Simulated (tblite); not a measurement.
Species: C₄H₆NSeSi (doublet state).
Atom-mapped SMILES: `[SiH3:1][CH2:2][c:3]1[cH:4][c:5][se:6][n:7]1` (hydrogens: H8, H9, H10 on Si1; H11, H12 on C2; H13 on C4)
Bond orders are those of one Lewis drawing.

Computed with GFN2-xTB (tblite), gas phase: L-BFGS steps from a force-field or distance-geometry start until the largest atomic force falls under 0.01 eV/Å.

Step 19: E = -525.9823 eV
```
atom  x, y, z in Å  |  force x, y, z in eV/Å
Si1    -1.8366   -0.0489    0.6121   -0.012   0.009  -0.026
C2     -0.5383   -0.6656   -0.6696   -0.036  -0.007   0.009
C3      0.8120   -0.2464   -0.2359    0.001  -0.041  -0.022
C4      1.3611    1.0292   -0.5528    0.005   0.038   0.021
C5      2.5533    1.1825    0.0595    0.034  -0.014  -0.027
Se6     3.0552   -0.2840    1.0436    0.014   0.031  -0.017
N7      1.5185   -1.0351    0.5405   -0.027  -0.043   0.013
H8     -2.7524    0.8641   -0.0726   -0.027   0.010  -0.033
H9     -1.1602    0.6777    1.6829    0.012   0.003   0.035
H10    -2.5613   -1.1982    1.1465   -0.005  -0.017  -0.002
H11    -0.5699   -1.7522   -0.7272    0.022  -0.028   0.029
H12    -0.7579   -0.2693   -1.6602    0.019   0.027   0.015
H13     0.8723    1.7467   -1.1846   -0.001   0.031   0.004
```

Step 20: E = -525.9827 eV
```
atom  x, y, z in Å  |  force x, y, z in eV/Å
Si1    -1.8391   -0.0482    0.6124   -0.010   0.011  -0.017
C2     -0.5393   -0.6639   -0.6674   -0.009  -0.017   0.003
C3      0.8124   -0.2445   -0.2362    0.008  -0.037  -0.017
C4      1.3640    1.0310   -0.5526   -0.021   0.017   0.024
C5      2.5564    1.1821    0.0599    0.021  -0.003  -0.048
Se6     3.0593   -0.2859    1.0387   -0.008   0.001  -0.009
N7      1.5189   -1.0357    0.5379   -0.001  -0.017   0.016
H8     -2.7548    0.8622   -0.0756   -0.028   0.014  -0.030
H9     -1.1652    0.6781    1.6858    0.005  -0.002   0.024
H10    -2.5631   -1.2001    1.1434   -0.002  -0.009  -0.002
H11    -0.5705   -1.7510   -0.7204    0.027  -0.021   0.026
H12    -0.7582   -0.2728   -1.6601    0.014   0.034   0.018
H13     0.8747    1.7492   -1.1836    0.005   0.030   0.011
```

Step 21: E = -525.9831 eV
```
atom  x, y, z in Å  |  force x, y, z in eV/Å
Si1    -1.8411   -0.0474    0.6123   -0.009   0.012  -0.004
C2     -0.5402   -0.6630   -0.6657    0.018  -0.021   0.001
C3      0.8129   -0.2439   -0.2367    0.010  -0.019  -0.004
C4      1.3657    1.0326   -0.5520   -0.038  -0.007   0.018
C5      2.5590    1.1817    0.0591    0.005   0.001  -0.058
Se6     3.0621   -0.2870    1.0351   -0.022  -0.023  -0.002
N7      1.5190   -1.0365    0.5364    0.020   0.008   0.011
H8     -2.7571    0.8612   -0.0784   -0.024   0.013  -0.022
H9     -1.1684    0.6782    1.6883   -0.005  -0.009   0.008
H10    -2.5643   -1.2016    1.1413    0.001   0.002  -0.004
H11    -0.5704   -1.7507   -0.7152    0.026  -0.012   0.020
H12    -0.7580   -0.2746   -1.6597    0.008   0.032   0.018
H13     0.8764    1.7516   -1.1826    0.008   0.023   0.019
```

**Question.** Estimate the geometry and energy of step 22. (The exact step hangs on the optimiser's Hessian estimate; all steps are aligned on step 21, rigid shifts and turns removed.)

**Answer.** E = -525.9834 eV, largest force 0.057 eV/Å
```
atom  x, y, z in Å  |  force x, y, z in eV/Å
Si1    -1.8433   -0.0463    0.6121   -0.007   0.012   0.006
C2     -0.5408   -0.6626   -0.6641    0.038  -0.019   0.001
C3      0.8135   -0.2438   -0.2373    0.007   0.004   0.013
C4      1.3665    1.0339   -0.5510   -0.042  -0.026   0.007
C5      2.5616    1.1811    0.0571   -0.009  -0.004  -0.056
Se6     3.0643   -0.2884    1.0317   -0.024  -0.033   0.002
N7      1.5194   -1.0372    0.5353    0.032   0.026   0.001
H8     -2.7597    0.8605   -0.0817   -0.014   0.007  -0.012
H9     -1.1714    0.6781    1.6909   -0.017  -0.015  -0.010
H10    -2.5654   -1.2030    1.1392    0.004   0.014  -0.006
H11    -0.5698   -1.7507   -0.7099    0.021  -0.002   0.010
H12    -0.7575   -0.2755   -1.6589    0.002   0.023   0.019
H13     0.8781    1.7544   -1.1812    0.007   0.013   0.026
```

The energy changes by -0.0004 eV. The first-order estimate −F·Δx gives -0.0005 eV and the mean of the old and new forces, exact on a quadratic surface, -0.0004 eV. The step makes an angle of 68° with the force vector and moves no atom by more than 0.005 Å.

The cost below is that of the whole relaxation. Hardware: Arm Neoverse V1, one thread, shared host. Cost: 0.75 s wall.
